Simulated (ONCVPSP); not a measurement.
**Cutoff test, cobalt, ONCV**

- Element: Co (Z = 27)
- Generator: ONCVPSP 4.0.1
- Type: optimised norm-conserving Vanderbilt (ONCV)
- Functional: PBE
- Relativity: scalar-relativistic
- Frozen core: [Ar]
- Valence charge: 9
- Reference configuration: 3d7 4s1.5 (charge +0.5)
- Partial waves: 4s: rc 1.75 bohr, ncon 4, nbas 7, qcut 3.2 1/bohr, 2 projectors, debl 0.7 Ha; p scattering state at 0.13 Ha: rc 1.80 bohr, ncon 4, nbas 9, qcut 4.2 1/bohr, 3 projectors, debl 2 Ha; 3d: rc 1.35 bohr, ncon 4, nbas 8, qcut 9.3 1/bohr, 1 projector
- Local potential: polynomial inside 1.20 bohr (lpopt 4, dvloc0 3 Ha)
- Core correction: Teter function fitted to the true core (icmod 2), fcfact 0.5

For each optimised wave give the share of its norm inside rc, the residual kinetic energy above qcut (Ha) and the cutoffs (Ha) for errors of 10, 1, 0.1 and 0.01 mHa per electron.

```
         wave  norm inside rc  residual KE  10 mHa  1 mHa  0.1 mHa  0.01 mHa
           4s           0.153      1.1e-03     2.9    5.8     36.0      44.6
s projector 2           0.114      3.5e-03     4.1    6.2     28.7      56.5
p projector 1           0.048      4.6e-04     1.1    3.8     61.3      86.0
p projector 2           0.119      5.4e-02    42.0  103.2    119.0     170.4
p projector 3           0.121      6.9e-02    94.2  135.9    170.1     253.0
           3d           0.758      1.1e-03    36.7   44.1    122.6     164.3
```

The occupied waves need 44 Ha and 123 Ha for 1 and 0.1 mHa. The cutoffs count occupied waves only; projector 3 of the p channel, the hardest unoccupied one, needs 136 Ha at the loose tolerance. Note: ghosts flagged at negative energy: s at -107.7 eV, p at -59.3 eV, p at -2.55 eV (the flag in p may be a real empty level of the ion); GHOST(+) flags only above 600 eV. A true bound ghost makes a file unfit for plane-wave use.

Cost: the ONCVPSP run behind this needed 2.6 s (wall time) on one thread (processor not recorded).
